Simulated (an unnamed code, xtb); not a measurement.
# Two isomers of C2H7AlO

We compare I, `C[O][AlH][CH3]`, a singlet, with II, `C[CH2][AlH][OH]`, a singlet. Both are isolated molecules in the gas phase, relaxed with PBE0-D3(BJ)/pcseg-1; the shapes shown needn't be the lowest conformers.

I (Å):

```json
{"atom": "C", "x (Å)": "-2.6028", "y (Å)": "0.9069", "z (Å)": "-1.6285"}
{"atom": "C", "x (Å)": "0.7122", "y (Å)": "1.0205", "z (Å)": "1.3962"}
{"atom": "Al", "x (Å)": "-0.9424", "y (Å)": "0.3347", "z (Å)": "0.6369"}
{"atom": "O", "x (Å)": "-1.5012", "y (Å)": "1.0924", "z (Å)": "-0.7887"}
{"atom": "H", "x (Å)": "-2.2652", "y (Å)": "0.6744", "z (Å)": "-2.6484"}
{"atom": "H", "x (Å)": "-3.2618", "y (Å)": "0.0896", "z (Å)": "-1.2928"}
{"atom": "H", "x (Å)": "-3.2005", "y (Å)": "1.8281", "z (Å)": "-1.6761"}
{"atom": "H", "x (Å)": "-1.8130", "y (Å)": "-0.8649", "z (Å)": "1.2190"}
{"atom": "H", "x (Å)": "1.5608", "y (Å)": "0.8158", "z (Å)": "0.7277"}
{"atom": "H", "x (Å)": "0.6671", "y (Å)": "2.1121", "z (Å)": "1.5140"}
{"atom": "H", "x (Å)": "0.9458", "y (Å)": "0.5813", "z (Å)": "2.3745"}
```

II (Å):

```xyz
11

C     1.3589   -1.0926   -2.0878
C     1.9207    0.2876   -1.7520
Al    0.7606    1.4655   -0.7078
O    -0.7711    0.8315   -0.2680
H     0.4312   -1.0221   -2.6687
H     2.0676   -1.6942   -2.6737
H     1.1158   -1.6625   -1.1827
H     2.1964    0.8271   -2.6741
H     2.8747    0.1936   -1.2054
H     1.1510    2.9422   -0.2555
H    -1.4410    1.2937    0.2415
```

**Question.** Estimate which is lower in electronic energy at CCSD(T)/def2-SVP + ΔMP2/def2-TZVPP, and by roughly how much.

**Answer.** The CCSD(T)/def2-SVP + ΔMP2/def2-TZVPP calculation puts structure II lower, by 40.8 kJ/mol.

The same difference at several levels:

```
                             level             geometry  E(II) − E(I) (kJ/mol)  departure from the last row (kJ/mol)  job, with rough time for the two
                          GFN2-xTB             GFN2-xTB                   −16.0                                 +24.7                      optimisation
                         HF/STO-3G             GFN2-xTB                   +36.1                                 +76.9              single point, 0.24 s
                r2SCAN-D4/def2-SVP             GFN2-xTB                   −22.8                                 +18.0               single point, 3.2 s
               PBE0-D3(BJ)/pcseg-1  PBE0-D3(BJ)/pcseg-1                   −34.9                                  +5.8                optimisation, 73 s
                       HF/def2-SVP  PBE0-D3(BJ)/pcseg-1                   −22.6                                 +18.2           part of the CCSD(T) run
                      MP2/def2-SVP  PBE0-D3(BJ)/pcseg-1                   −39.2                                  +1.6           part of the CCSD(T) run
                  CCSD(T)/def2-SVP  PBE0-D3(BJ)/pcseg-1                   −33.7                                  +7.1                      single point
CCSD(T)/def2-SVP + ΔMP2/def2-TZVPP  PBE0-D3(BJ)/pcseg-1                   −40.8                                                      single point, 17 s
```

As drawn, II has 1 C–C, 1 O–H in place of 1 C–O, 1 C–H.

HF/STO-3G puts the two in the other order. The largest departure from CCSD(T)/def2-SVP + ΔMP2/def2-TZVPP is that of HF/STO-3G, 76.9 kJ/mol. A small imaginary or near-zero mode remains, so no thermal terms are given. The last row adds to CCSD(T) the change of the MP2 difference between the two basis sets, here −7.1 kJ/mol.

The correlated steps freeze 8 core orbitals. Programs: unnamed code, xtb 6.7.1; the last row on 2 threads of Arm Neoverse V1 on a shared host.
